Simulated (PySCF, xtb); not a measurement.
In(OH)(OMe)(NH2) (CH6InNO2), SMILES [In]([NH2])([OH])[O]C.

GFN2-xTB (xtb) at its own geometry gives an orbital gap of 2.68 eV and a dipole moment of 2.00 D.

Geometry optimised at B3LYP-D3(BJ)/def2-SVP. The structure was generated by enumeration; whether it is a known compound was not checked. The def2 effective core potentials stand for the cores of In; spin–orbit coupling is left out. Other conformers were not sampled.

Q: What does PBE/def2-TZVP (PySCF) give? (An estimate is asked for; the answer gives what the named calculation found.)

A: gap 3.30 eV (levels -5.83 and -2.53 eV), dipole 2.29 D.
